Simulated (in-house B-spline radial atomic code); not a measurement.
A calculation on Mt: its settings, and results tabulated from the run. Level of theory: scalar-relativistic (X2C) OLYP, spin-polarised, spherical fractional occupations, Fermi nucleus of rms radius 6.01962 fm; calculated with a radial B-spline atomic code at the basis-set limit.

Command:
```bash
python run_scf.py task.json out
```
Settings (nuclear radius in fm, mass in u):
```
Z                109
configuration    [Rn] 5f14 6d7 7s2
hamiltonian      x2c
method           optx,lyp
spin_polarised   True
nucleus          fermi
rms_radius       6.01962
atomic_mass      277.15353
speed_of_light   137.035999084
```

Output (hartree, bohr):
```
 radial grid: 76 intervals, B-splines of order 8, outer radius 50 bohr

 iter        energy (Eh)    residual
    1      -43693.380771    2.83e+00
    2      -43697.173364    3.85e-01
    3      -43698.895420    1.03e-01
    4      -43699.093459    4.93e-02
    5      -43699.076133    2.50e-02
    6      -43699.093230    1.82e-02
    7      -43699.110396    1.84e-03
    8      -43699.110606    3.29e-04
    9      -43699.110612    3.68e-05
   10      -43699.110612    4.21e-06
   11      -43699.110612    4.74e-07

 total energy                    -43699.11061
 kinetic                           60601.6747
 electron-nucleus                -119450.4760
 Hartree                           15842.8776
 exchange-correlation               -693.1869

 orbital      occ     eigenvalue          <r>       <r^2>       <1/r>       r_max
 1s up      1.000     -6517.8607   0.00928963 0.000130464     215.387    0.004518
 1s down    1.000     -6517.8607   0.00928963 0.000130464     215.387    0.004518
 2s up      1.000     -1308.3504    0.0421131  0.00218267      53.504     0.03591
 2s down    1.000     -1308.3470    0.0421131  0.00218266     53.5041     0.03591
 2p up      3.000     -1018.1837    0.0418818  0.00217876      31.559     0.03184
 2p down    3.000     -1018.1806    0.0418818  0.00217875      31.559     0.03184
 3s up      1.000      -347.9305     0.111975   0.0145402       18.04      0.1045
 3s down    1.000      -347.9291     0.111975   0.0145401       18.04      0.1045
 3p up      3.000      -269.9280     0.119814   0.0168048     12.3618      0.1109
 3p down    3.000      -269.9266     0.119813   0.0168047     12.3618      0.1109
 3d up      5.000      -213.4669     0.111806   0.0146084     10.7141      0.0923
 3d down    5.000      -213.4645     0.111806   0.0146084     10.7141      0.0923
 4s up      1.000       -97.6498     0.240652   0.0656275     7.45053      0.2318
 4s down    1.000       -97.6471     0.240653   0.0656275     7.45045      0.2318
 4p up      3.000       -72.2136     0.265887   0.0804924     5.54212      0.2549
 4p down    3.000       -72.2111     0.265885   0.0804909     5.54211      0.2549
 4d up      5.000       -51.0446     0.276903   0.0881967     4.82125      0.2595
 4d down    5.000       -51.0417     0.276899   0.0881938     4.82128      0.2595
 5s up      1.000       -24.4458     0.479008    0.256909     3.34652      0.4637
 5s down    1.000       -24.4395     0.479029    0.256934     3.34641      0.4637
 5p up      3.000       -15.9877     0.546894    0.335978     2.58995      0.5236
 5p down    3.000       -15.9824     0.546931    0.336011     2.58965      0.5236
 4f up      7.000       -31.9120     0.264069   0.0804912     4.43896       0.219
 4f down    7.000       -31.9092     0.264062   0.0804867     4.43903       0.219
 5d up      5.000        -8.4695     0.625527    0.443667     2.15455      0.5817
 5d down    5.000        -8.4648     0.625395    0.443397     2.15467      0.5817
 6s up      1.000        -4.0995      1.00292     1.12179     1.42143      0.9345
 6s down    1.000        -4.0751     0.999124     1.11299     1.42815       0.933
 6p up      3.000        -1.9253      1.25119      1.7569     1.05569       1.127
 6p down    3.000        -1.8758      1.24325     1.73522     1.06441       1.122
 5f up      7.000        -1.8410      0.77685    0.707871     1.67931      0.6549
 5f down    7.000        -1.8300     0.773786    0.701181     1.68403      0.6548
 6d up      5.000        -0.2392      1.95553     4.51082    0.663985       1.539
 6d down    2.000        -0.1732      2.02515     4.93893    0.651001        1.53
 7s up      1.000        -0.3071      2.65172     8.00425     0.48793       2.253
 7s down    1.000        -0.2586      2.77564      8.8306    0.465015       2.305

 Slater integrals (Eh)
   F0(6d up,6d up)               0.464934
   F2(6d up,6d up)               0.242321
   F4(6d up,6d up)               0.160289
   F0(6d up,6d down)             0.457925
   F2(6d up,6d down)             0.236562
   F4(6d up,6d down)             0.155905
   F0(6d up,7s up)               0.382931
   G2(6d up,7s up)               0.140354
   F0(6d up,7s down)             0.371754
   F0(6d down,6d down)           0.451128
   F2(6d down,6d down)           0.231110
   F4(6d down,6d down)           0.151781
   F0(6d down,7s up)             0.378630
   F0(6d down,7s down)           0.367760
   G2(6d down,7s down)           0.134015
   F0(7s up,7s up)               0.340816
   F0(7s up,7s down)             0.333168
   F0(7s down,7s down)           0.326012
```

Cost of the run: 0.69 s on 1 thread of Intel(R) Xeon(R) Platinum 8259CL CPU @ 2.50GHz (shared host).

One-electron X2C: radii and densities carry no picture-change correction, so inner-shell <1/r> comes out high (for 1s by about 2 % at Z = 33, 5 % at 54, 10 % at 75, 30 % at 118) and <r> low.
